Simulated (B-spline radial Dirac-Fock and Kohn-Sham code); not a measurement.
## Bh⁶⁺: input and output of one calculation

ΔSCF core binding energies without Breit or QED terms, calculated with a radial finite-basis atomic code. Keys: rel is the Hamiltonian (dirac, or spin-free x2c and nr, where L3 and M5 stand for the whole 2p and 3d shells), method is hf or an exchange,correlation pair (spin-unpolarised, also for the hole states), nuc the nuclear model, radius_factor scales its radius, rmax is the box in bohr, h the logarithmic mesh step, order the B-spline order, points the quadrature points per cell, c_factor scales the speed of light, and damp, ndamp, maxit and tol steer the iteration. The run stops when the commutator error falls below 10·tol·max(1, Z/10), or the numerical noise floor, and the energy has settled to about 1e-8 Ha; the virial ratio is −V/T.

Input (task.json):

```json
{"items": [{"Z": 107, "q": 6, "cfg": [[1, 0, 2], [2, 0, 2], [2, 1, 6], [3, 0, 2], [3, 1, 6], [3, 2, 10], [4, 0, 2], [4, 1, 6], [4, 2, 10], [4, 3, 14], [5, 0, 2], [5, 1, 6], [5, 2, 10], [5, 3, 14], [6, 0, 2], [6, 1, 6], [6, 2, 1]], "A": 270, "rrms": 5.9733, "do": "settings", "holes": ["K", "L3", "M5"],
  "settings": [{"rel": "dirac", "method": "hf", "nuc": "gauss", "radius_factor": 0.8, "rmax": 45.0, "h": 0.3, "order": 5, "points": 10, "c_factor": 1.0, "maxit": 60, "damp": 0.5, "ndamp": 3, "tol": 1e-08}]}]}
```

Command: `python xray2_run.py task.json out`

Ground-state iterations:

```
iter   energy (Ha)        error
   1   -41763.73136253  7.19e+00
   2   -41779.85558458  7.37e-01
   3   -41785.27873197  1.75e-01
   4   -41785.53848045  7.67e-02
   5   -41785.56809237  1.92e-02
   6   -41785.57045314  4.45e-03
   7   -41785.57061159  1.43e-03
   8   -41785.57064169  1.86e-04
   9   -41785.57064203  5.26e-06
  10   -41785.57064203  5.60e-07
```

The ground state converged in 10 iterations, with total energy -41785.57064 Ha, virial ratio 1.73325 and highest orbital energy -71.90 eV. ΔSCF binding energies: K (1s) 170418.0 eV, L3 (2p3/2) 24627.9 eV, M5 (3d5/2) 5528.2 eV.
